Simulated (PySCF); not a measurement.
Several orderings of computed values.

Species are written as SMILES; each is one conformer at its optimised geometry, gas phase, non-relativistic unless stated; the electronic structure was computed with PySCF and density fitting.

Dipoles, sizes and rotational constants follow the conformer. The torsions of the flexible species, by atom-mapped SMILES:
- `[CH3:1][NH:2][CH2:3][C@@H:4]([SiH3:5])[Si@H:6]([F:7])[CH2:8][F:9]`: C1–N2–C3–C4 -155°, N2–C3–C4–Si5 -95°, C3–C4–Si6–F7 170°, C4–Si6–C8–F9 -11°
- `[CH2:1]=[C:2]1[SiH2:3][O:4][Si@@:5]1([CH3:6])[SiH2:7][Cl:8]`: O4–Si5–Si7–Cl8 -164°
- `[CH2:1]=[N:2][CH2:3]/[C:4]([CH3:5])=[C:6]1\[CH2:7][SiH2:8]1`: C1–N2–C3–C4 115°, N2–C3–C4–C5 68°
- `[CH3:1][CH:2]([CH3:3])[C:4]([F:5])([F:6])[SiH2:7][SiH2:8][NH2:9]`: C1–C2–C4–F5 178°, C2–C4–Si7–Si8 165°, C4–Si7–Si8–N9 -173°, H–N9–Si8–Si7 -169°, H–N9–Si8–Si7 54°
- `[CH3:1][Si:2]([CH3:3])([NH2:4])[CH2:5][SiH3:6]`: C1–Si2–C5–Si6 -60°, H–N4–Si2–C1 71°, H–N4–Si2–C1 -67°
- `[CH:1]#[C:2][CH2:3]/[CH:4]=[N:5]\[SiH:6]([CH3:7])[CH3:8]`: C2–C3–C4–N5 115°, C4–N5–Si6–C7 133°

The conformers of `CC[Si@@H](O)SC[SiH2]C`, `CCCC[Si@@H](O)[SiH2]S` and `C=C1[SiH2]O[SiH2][Si@]1(C)Cl` aren't listed.

Question: Rank by dipole moment, lowest first (PBE0/pcSseg-1 at GFN2-xTB geometries).
A. `C=NC/C(C)=C1\C[SiH2]1`
B. `C=C1[SiH2]O[Si@@]1(C)[SiH2]Cl`
C. `CNC[C@H]([Si@@H](CF)F)[SiH3]`
D. `CC(C)C(F)(F)[SiH2][SiH2]N`

Answer: A (1.12 D), B (2.15 D), D (2.34 D), C (3.63 D).

Question: Give the two extremes of that set in atomic units.

Answer: `C=NC/C(C)=C1\C[SiH2]1`: 0.44 au; `CNC[C@@H]([SiH3])[Si@H](F)CF`: 1.43 au.

Question: Rank by smallest rotational constant, lowest first (GFN2-xTB).
A. `CC(C)C(F)(F)[SiH2][SiH2]N`
B. `[SiH](C)(C)/N=C\CC#C`
C. `C([Si](C)(N)C)[SiH3]`
D. `CNC[C@@H]([SiH3])[Si@H](F)CF`
E. `C=NC/C(C)=C1\C[SiH2]1`

Answer: A (0.520 GHz), D (0.647 GHz), B (0.711 GHz), E (0.810 GHz), C (1.244 GHz).

Question: By how much do the two ends of that ranking differ?

Answer: By 0.724 GHz, between `C[Si](C)(N)C[SiH3]` and `CC(C)C(F)(F)[SiH2][SiH2]N`.

Question: Rank by HOMO energy, highest first (PBE0/pcSseg-1 at GFN2-xTB geometries).
A. `CNC[C@@H]([SiH3])[Si@H](F)CF`
B. `CC(C)C(F)(F)[SiH2][SiH2]N`
C. `CCCC[Si@@H](O)[SiH2]S`
D. `C=NC/C(C)=C1\C[SiH2]1`
E. `CC[Si@@H](O)SC[SiH2]C`

Answer: E (-6.76 eV), D (-6.97 eV), C (-7.07 eV), B (-7.35 eV), A (-7.61 eV).

Question: By how much do the two ends of that ranking differ?

Answer: By 0.85 eV, between `CC[Si@@H](O)SC[SiH2]C` and `CNC[C@@H]([SiH3])[Si@H](F)CF`.

Question: Rank by HOMO–LUMO gap, lowest first (PBE0/pcSseg-1 at GFN2-xTB geometries).
A. `CC[Si@@H](O)SC[SiH2]C`
B. `C=C1[SiH2]O[SiH2][Si@]1(C)Cl`
C. `C(C)(C(F)([SiH2][SiH2]N)F)C`
D. `C=C1[SiH2]O[Si@@]1(C)[SiH2]Cl`
E. `CNC[C@@H]([SiH3])[Si@H](F)CF`

Answer: B (6.17 eV), D (6.42 eV), C (6.88 eV), A (7.25 eV), E (8.11 eV).

Question: Give the two extremes of that set in kcal/mol.

Answer: `C=C1[SiH2]O[SiH2][Si@]1(C)Cl`: 142 kcal/mol; `CNC[C@@H]([SiH3])[Si@H](F)CF`: 187 kcal/mol.

Timing: 9 timed runs behind this (inputs of 17 to 22 atoms) took 46 to 95 s of wall time each (median 69 s), on one thread of various Arm Neoverse and Intel Xeon processors. The hosts were shared with other jobs, which can slow a run.
